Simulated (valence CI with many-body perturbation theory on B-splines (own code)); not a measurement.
## E1 line list for Bh⁹²⁺

Level of theory: valence CI with perturbative core correlation (CI+MBPT): five valence electrons over a frozen Dirac-Fock core [Ne], a basis of 11 s, 11 p, 10 d, 8 f, 5 g, 2 h functions for each j, with the one-electron correlation potential Σ1 (screened to all orders), the two-electron term Σ2, the three-electron term Σ3, Breit, model QED; selected single and double excitations, second order for the rest, scaled by the run's own slope (own B-spline code, finite nucleus).

No measured spectrum was set against this ion. As an estimate, large intervals hold to a few tenths of a per cent, small ones and those within an open d or f shell to about a per cent. Among the levels kept, up to 3900 cm⁻¹ of a level comes from second order outside the variational space, and about a tenth of that is noise between levels of different J, which matters for small intervals.

Lines 101 to 150 of 567 in falling wavelength, among levels below 48455 × 10³ cm⁻¹, chosen from the strongest by gf and those to the six lowest levels. Wavelengths and rates use the calculated energies. Electric multipoles are in the length gauge, E1 and E2 with the static RPA response of the core. Weak lines are less certain than strong ones. Lines between different terms over intervals too small for the method are left out, as are lines whose strength nearly cancels. The highest levels of a list are the least certain.

Levels are named by their leading jj configuration (3d3/2^4 stands for four electrons in 3d with j = 3/2), which in mixed levels can hold well under half, so a name can repeat and another be missing. Letters in brackets count levels of one name in rising energy.

```csv
λ vac (nm),Upper,Lower,A (s⁻¹),log gf,Branch %
1.481,(3s^2 3p1/2^2 3d5/2) J=5/2,(3s^2 3p1/2^2 3p3/2) J=3/2,2.35e+12,-0.33,100.0
1.480,(3s 3p1/2^2 3d3/2 3d5/2) J=1/2,(3s 3p1/2^2 3p3/2 3d3/2) J=1/2 [b],1.50e+12,-1.00,54.2
1.480,(3s^2 3p1/2 3d3/2 3d5/2) J=5/2 [a],(3s^2 3p1/2 3p3/2 3d3/2) J=5/2 [a],6.52e+11,-0.89,17.9
1.479,(3s^2 3p1/2 3d3/2 3d5/2) J=3/2 [b],(3s^2 3p1/2 3p3/2 3d3/2) J=3/2 [c],5.73e+11,-1.12,0.3
1.479,(3s^2 3p1/2 3p3/2 3d5/2) J=3/2 [b],(3s^2 3p1/2 3p3/2^2) J=1/2,2.29e+12,-0.52,81.1
1.476,(3s^2 3p1/2 3d3/2 3d5/2) J=7/2 [a],(3s^2 3p1/2 3p3/2 3d3/2) J=5/2 [a],1.92e+12,-0.30,33.4
1.475,(3s 3p1/2^2 3p3/2 3d5/2) J=3/2 [b],(3s^2 3p1/2 3p3/2 3d3/2) J=1/2 [b],1.11e+12,-0.84,6.9
1.475,(3s^2 3p1/2 3d3/2 3d5/2) J=5/2 [b],(3s^2 3p1/2 3p3/2 3d3/2) J=3/2 [b],2.02e+12,-0.40,20.4
1.474,(3s 3p1/2 3p3/2^2 3d5/2) J=1/2 [c],(3s 3p1/2 3p3/2^3) J=1/2,1.57e+12,-0.99,4.2
1.473,(3s^2 3p1/2 3d3/2 3d5/2) J=9/2,(3s^2 3p1/2 3p3/2 3d3/2) J=7/2,2.39e+12,-0.11,98.3
1.473,(3s^2 3p1/2 3p3/2 3d5/2) J=1/2,(3s^2 3p1/2 3p3/2^2) J=1/2,2.80e+12,-0.74,79.0
1.472,(3s 3p1/2^2 3d3/2 3d5/2) J=7/2 [b],(3s^2 3p1/2 3d3/2^2) J=5/2,8.15e+11,-0.67,31.5
1.471,(3s^2 3p1/2 3d3/2 3d5/2) J=3/2 [a],(3s^2 3p1/2 3p3/2 3d3/2) J=3/2 [b],1.20e+12,-0.81,23.1
1.471,(3s^2 3p1/2 3p3/2 3d5/2) J=5/2 [b],(3s^2 3p1/2 3p3/2^2) J=5/2,7.78e+11,-0.82,16.7
1.471,(3s 3p1/2^2 3d3/2 3d5/2) J=7/2 [a],(3s 3p1/2^2 3p3/2 3d3/2) J=5/2 [a],1.87e+12,-0.31,80.1
1.469,(3s 3p1/2^2 3d5/2^2) J=5/2,(3s 3p1/2^2 3p3/2 3d5/2) J=3/2 [a],4.99e+11,-1.01,10.0
1.469,(3s^2 3p3/2 3d3/2 3d5/2) J=3/2 [c],(3s^2 3p3/2^2 3d3/2) J=3/2 [b],1.04e+12,-0.87,0.5
1.468,(3s 3p1/2^2 3d5/2^2) J=7/2,(3s 3p1/2^2 3p3/2 3d5/2) J=7/2 [b],1.01e+12,-0.58,21.6
1.467,(3s^2 3p3/2 3d3/2 3d5/2) J=1/2 [b],(3s^2 3p3/2^2 3d3/2) J=3/2 [b],2.14e+12,-0.86,2.2
1.466,(3s 3p1/2^2 3d3/2 3d5/2) J=5/2 [a],(3s 3p1/2^2 3p3/2 3d3/2) J=3/2 [a],1.89e+12,-0.44,77.6
1.465,(3s 3p1/2^2 3p3/2 3d5/2) J=1/2,(3s^2 3p1/2 3p3/2 3d3/2) J=1/2 [a],2.04e+12,-0.88,70.1
1.465,(3s^2 3p1/2 3d3/2 3d5/2) J=3/2 [b],(3s^2 3p1/2 3p3/2 3d3/2) J=1/2 [c],1.77e+12,-0.64,0.9
1.464,(3s 3p1/2^2 3p3/2 3d5/2) J=7/2 [a],(3s 3p1/2^2 3p3/2^2) J=5/2,2.49e+12,-0.19,65.7
1.463,(3s 3p1/2 3p3/2^2 3d5/2) J=3/2 [d],(3s 3p1/2 3p3/2^3) J=3/2 [b],2.77e+12,-0.45,4.5
1.463,(3s 3p1/2 3p3/2^2 3d5/2) J=3/2 [a],(3s 3p1/2 3p3/2^3) J=3/2 [a],2.19e+12,-0.55,7.2
1.462,(3s^2 3p3/2 3d3/2 3d5/2) J=3/2 [b],(3s^2 3p3/2^2 3d3/2) J=1/2,6.09e+11,-1.11,0.5
1.461,(3s 3p1/2^2 3p3/2 3d5/2) J=3/2 [b],(3s^2 3p1/2 3p3/2 3d3/2) J=1/2 [a],9.23e+11,-0.93,5.7
1.461,(3s^2 3p1/2 3d3/2 3d5/2) J=5/2 [a],(3s^2 3p1/2 3p3/2 3d3/2) J=3/2 [a],2.25e+12,-0.36,61.7
1.460,(3s 3p1/2^2 3d3/2 3d5/2) J=3/2 [b],(3s 3p1/2^2 3p3/2 3d3/2) J=3/2 [b],1.17e+12,-0.83,44.1
1.460,(3s 3p1/2 3p3/2^2 3d5/2) J=5/2 [d],(3s 3p1/2 3p3/2^3) J=5/2,2.41e+12,-0.34,10.1
1.460,(3s 3p1/2 3p3/2^2 3d5/2) J=5/2 [b],(3s 3p1/2 3p3/2^3) J=3/2 [a],2.22e+12,-0.37,7.2
1.460,(3s^2 3p3/2 3d3/2 3d5/2) J=5/2 [d],(3s^2 3p3/2^2 3d3/2) J=3/2 [b],2.13e+12,-0.39,1.4
1.459,(3s^2 3p1/2 3p3/2 3d5/2) J=7/2 [b],(3s^2 3p1/2 3p3/2^2) J=5/2,3.97e+12,0.01,99.6
1.457,(3s 3p1/2^2 3d3/2 3d5/2) J=9/2,(3s 3p1/2^2 3p3/2 3d3/2) J=7/2,2.34e+12,-0.13,92.3
1.457,(3s^2 3p3/2^2 3d5/2) J=3/2,(3s^2 3p3/2^3) J=3/2,3.83e+12,-0.31,79.2
1.456,(3s^2 3p1/2 3d3/2 3d5/2) J=1/2,(3s^2 3p1/2 3p3/2 3d3/2) J=1/2 [b],1.88e+12,-0.92,63.9
1.455,(3s 3p1/2^2 3d5/2^2) J=5/2,(3s 3p1/2^2 3p3/2 3d5/2) J=7/2 [a],4.59e+11,-1.06,9.2
1.455,(3s 3p1/2^2 3d3/2 3d5/2) J=3/2 [a],(3s 3p1/2^2 3p3/2 3d3/2) J=1/2 [a],1.71e+12,-0.66,66.9
1.454,(3s^2 3p1/2 3d5/2^2) J=1/2,(3s^2 3p1/2 3p3/2 3d5/2) J=1/2,1.67e+12,-0.97,28.6
1.453,(3s^2 3p3/2 3d3/2 3d5/2) J=5/2 [c],(3s^2 3p3/2^2 3d3/2) J=3/2 [a],3.03e+12,-0.24,1.8
1.453,(3s^2 3p1/2 3d3/2 3d5/2) J=5/2 [b],(3s^2 3p1/2 3p3/2 3d3/2) J=5/2 [a],4.68e+11,-1.05,4.7
1.453,(3s 3p1/2 3p3/2^2 3d5/2) J=7/2 [d],(3s 3p1/2 3p3/2^3) J=5/2,9.92e+11,-0.60,1.0
1.452,(3s 3p1/2 3p3/2^2 3d5/2) J=3/2 [d],(3s 3p1/2 3p3/2^3) J=1/2,8.16e+11,-0.99,1.3
1.450,(3s 3p1/2 3p3/2^2 3d5/2) J=5/2 [f],(3s 3p1/2 3p3/2^3) J=3/2 [b],3.77e+12,-0.15,3.8
1.449,(3s^2 3p1/2 3d5/2^2) J=9/2,(3s^2 3p1/2 3p3/2 3d5/2) J=9/2,1.26e+12,-0.40,27.9
1.448,(3s 3p1/2 3p3/2^2 3d5/2) J=7/2 [e],(3s 3p1/2 3p3/2^3) J=5/2,3.22e+12,-0.09,5.3
1.448,(3s^2 3p1/2 3d5/2^2) J=1/2,(3s^2 3p1/2 3p3/2 3d5/2) J=3/2 [b],4.03e+12,-0.60,68.8
1.447,(3s 3p1/2^2 3d5/2^2) J=1/2,(3s 3p1/2^2 3p3/2 3d5/2) J=3/2 [b],2.78e+12,-0.76,48.6
1.446,(3s^2 3p1/2 3d5/2^2) J=3/2,(3s^2 3p1/2 3p3/2 3d5/2) J=5/2 [a],6.87e+11,-1.06,12.4
1.446,(3s^2 3p3/2 3d3/2 3d5/2) J=7/2 [c],(3s^2 3p3/2^2 3d3/2) J=5/2,3.67e+12,-0.04,2.3
```

Run time: the calculation behind this took 2.5 min of wall time on one thread of Arm Neoverse V1. The host was shared, so the time is rough.
